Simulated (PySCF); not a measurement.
**Spin-state energies of [Cr(CNH)6]2+**

The complex [Cr(CNH)6]2+ (charge +2) contains Cr(II), shell d4. The structure is a PBE0-D3(BJ)/def2-SVP, IEF-PCM water geometry optimised for multiplicity 3; coordination octahedral, point group C2h, metal–donor distances 2.00–2.03 Å.

```
19

Cr    0.000    0.000    0.000
C     0.074    2.027    0.008
N     0.130    3.183    0.018
H     0.185    4.195    0.028
C    -0.074   -2.027   -0.008
N    -0.130   -3.183   -0.018
H    -0.185   -4.195   -0.028
C     0.008    0.008    2.001
N     0.016    0.016    3.161
H     0.028    0.028    4.173
C    -0.008   -0.008   -2.001
N    -0.016   -0.016   -3.161
H    -0.028   -0.028   -4.173
C     2.027    0.074    0.008
N     3.183    0.130    0.018
H     4.195    0.185    0.028
C    -2.027   -0.074   -0.008
N    -3.183   -0.130   -0.018
H    -4.195   -0.185   -0.028
```

Method (PySCF 2.14, density fitting): CASSCF(4,5) with orbitals averaged over all microstates of the shell, strongly contracted NEVPT2 on the averaged canonical orbitals; basis x2c-TZVPall on the metal, x2c-SVPall elsewhere; spin-free X2C; IEF-PCM water; spin-orbit coupling by state interaction with the mean-field operator over all roots.

The unrestricted Kohn–Sham energies use the same basis, Hamiltonian, solvent and geometry. All energies are vertical, in cm⁻¹ above the lowest state with 2S+1 = 5; a negative value means that the lower spin is more stable. A dash marks a spin without a sound unrestricted solution.

| method | 2S+1 = 3 | 2S+1 = 1 |
| --- | --- | --- |
| CASSCF | -6648 | 1966 |
| NEVPT2 | -17863 | -9579 |
| TPSSh | -21275 | – |
| B3LYP | -19870 | – |

Q: How does exact exchange act on the 2S+1 = 3 state?

A: From TPSSh (10 % exact exchange) to B3LYP (20 %) it moves by +1405 cm⁻¹ against the high-spin state, so more exact exchange favours high spin, the usual trend.

The functionals differ in more than their exact exchange.

The active space of the d orbitals alone lacks metal–ligand bonding pairs, which usually tilts NEVPT2 towards high spin.

An active orbital has only 0.71 squared overlap with the free ion's shell, so the metal shell alone is a small active space here.

Run times: 3 timed runs behind this (inputs of 19 atoms) took 44 s to 3 min of wall time each, on one thread of Arm Neoverse V2. The hosts were shared with other jobs, which can slow a run.
